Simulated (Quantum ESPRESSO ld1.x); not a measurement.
Input (ld1.x (Quantum ESPRESSO 7.5)):

```
 &input
    atom='Cf',
    iswitch=1,
    rel=1,
    lsd=1,
    dft='PZ',
    config='[He] 2s1 2p0 3s0 3d0',
    verbosity='high',
    prefix='ld1',
    max_out_wfc=37,
    file_charge='ld1.rho',
 /
```

Command: `OMP_NUM_THREADS=1 ld1.x < ld1.in > ld1.out`

Standard output:

```
     Program LD1 v.7.5 starts

     --------------------------- All-electron run ----------------------------

     scalar relativistic calculation

     atomic number is 98.00
     dft =PZ   lsd =1 sic =0 latt =0  beta=0.20 tr2=1.0E-14
     Exchange-correlation= PZ
                           (   1   1   0   0   0   0   0)
     mesh =2149 r(mesh) =  99.38811 a.u. xmin = -8.00 dx = 0.00800
     1 Ry =  13.60569312 eV, c = 137.03599908

     n l     nl                  e(Ry)          e(Ha)          e(eV)
     1 0     1S 1( 1.00)  -11034.614197196   -5517.307098598-150133.5744977
     2 0     2S 1( 1.00)   -2823.607635318   -1411.803817659 -38417.1389859
     2 1     2P 1( 0.00)   -2468.885951821   -1234.442975911 -33590.9046162
     3 0     3S 1( 0.00)   -1192.275965456    -596.137982728 -16221.7409039
     3 2     3D 1( 0.00)   -1036.640388255    -518.320194128 -14104.2110015
     1 0     1S 2( 1.00)  -11031.167335635   -5515.583667817-150086.6775570
     2 0     2S 2( 0.00)   -2811.537902790   -1405.768951395 -38252.9219090
     2 1     2P 2( 0.00)   -2457.741934629   -1228.870967315 -33439.2825381
     3 0     3S 2( 0.00)   -1188.311114127    -594.155557064 -16167.7963535
     3 2     3D 2( 0.00)   -1030.428255813    -515.214127906 -14019.6906338

     final scf error:  7.7E-16 reached in  17 iterations

     Etot =  -25271.848398 Ry,  -12635.924199 Ha, -343841.013956 eV
     Total magnetization:    1.00 Bohr mag.

     Ekin =   35751.354535 Ry,   17875.677267 Ha,  486421.958529 eV
     Encl =  -61298.159321 Ry,  -30649.079661 Ha, -834003.944732 eV
     Eh   =     435.850610 Ry,     217.925305 Ha,    5930.049646 eV
     Exc  =    -160.894221 Ry,     -80.447111 Ha,   -2189.077399 eV

     normalization and overlap integrals

     s(1S/1S) =  1.000000  <r> =   0.0123  <r2> =    0.0002  r(max) =   0.0072
     s(1S/2S) = -0.065931
     s(1S/3S) = -0.031269
     s(2S/2S) =  1.000000  <r> =   0.0501  <r2> =    0.0030  r(max) =   0.0427
     s(2S/3S) = -0.021677
     s(2P/2P) =  1.000000  <r> =   0.0469  <r2> =    0.0027  r(max) =   0.0367
     s(3S/3S) =  1.000000  <r> =   0.1190  <r2> =    0.0162  r(max) =   0.1134
     s(3D/3D) =  1.000000  <r> =   0.1054  <r2> =    0.0128  r(max) =   0.0899
     s(1S/1S) =  1.000000  <r> =   0.0123  <r2> =    0.0002  r(max) =   0.0072
     s(1S/2S) = -0.065917
     s(1S/3S) = -0.031181
     s(2S/2S) =  1.000000  <r> =   0.0501  <r2> =    0.0030  r(max) =   0.0427
     s(2S/3S) = -0.021613
     s(2P/2P) =  1.000000  <r> =   0.0469  <r2> =    0.0027  r(max) =   0.0367
     s(3S/3S) =  1.000000  <r> =   0.1193  <r2> =    0.0163  r(max) =   0.1143
     s(3D/3D) =  1.000000  <r> =   0.1061  <r2> =    0.0129  r(max) =   0.0906

     ------------------------ End of All-electron run ------------------------
```

Run on one thread of a shared host, so times are rough (Intel(R) Xeon(R) Processor @ 2.60GHz): 0.62 s of CPU time, 0.67 s wall, 17 iterations on 2149 mesh points.
